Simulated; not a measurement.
The numbers below are computed, except where a source is named.
All-electron atom: the einsteinium ion Es+ in [Rn] 5f11 7s1. Level of theory: Dirac Kohn-Sham, PBE, spin-unpolarised, spherical densities, point nucleus; open shells fill j = l - 1/2 first (a radial shooting solver on a logarithmic mesh with Libxc functionals).

Radial electron density D(r) = 4 pi r^2 rho(r):

```
   r/bohr * D(r) (the largest magnitude, 195, reaches the edge; | marks zero)
 0.001546 |               *
 0.001814 |                  *
 0.002129 |                      *
 0.002498 |                         *
 0.002931 |                             *
 0.003413 |                                 *
 0.004005 |                                    *
   0.0047 |                                        *
 0.005515 |                                          *
 0.006472 |                                            *
 0.007595 |                                            *
 0.008913 |                                            *
  0.01046 |                                          *
  0.01218 |                                        *
  0.01429 |                                       *
  0.01677 |                                      *
  0.01968 |                                        *
  0.02309 |                                           *
   0.0271 |                                                *
   0.0318 |                                                    *
  0.03732 |                                                      *
  0.04344 |                                                     *
  0.05098 |                                                 *
  0.05983 |                                             *
  0.07021 |                                            *
  0.08239 |                                                *
  0.09669 |                                                    *
   0.1135 |                                                     *
   0.1332 |                                               *
    0.155 |                                       *
   0.1819 |                                  *
   0.2135 |                                    *
   0.2505 |                                       *
    0.294 |                                     *
    0.345 |                            *
   0.4048 |                   *
   0.4751 |              *
   0.5531 |             *
    0.649 |             *
   0.7616 |           *
   0.8938 |        *
    1.049 |      *
    1.231 |    *
    1.444 |   *
    1.695 | *
    1.973 |*
    2.316 |*
    2.718 *
    3.189 *
    3.742 *
    4.392 *
    5.154 *
    6.048 *
    7.041 *
    8.262 *
    9.696 *
```

D(r) has 4 maxima, at r = 0.00759, 0.0376, 0.106, 0.259 bohr, and minima at 0.0162, 0.0664, 0.186 bohr, inside which lie 2.12, 10.80, 30.26 electrons.

Run time: the calculation behind this needed 0.33 s on one thread (processor not recorded).
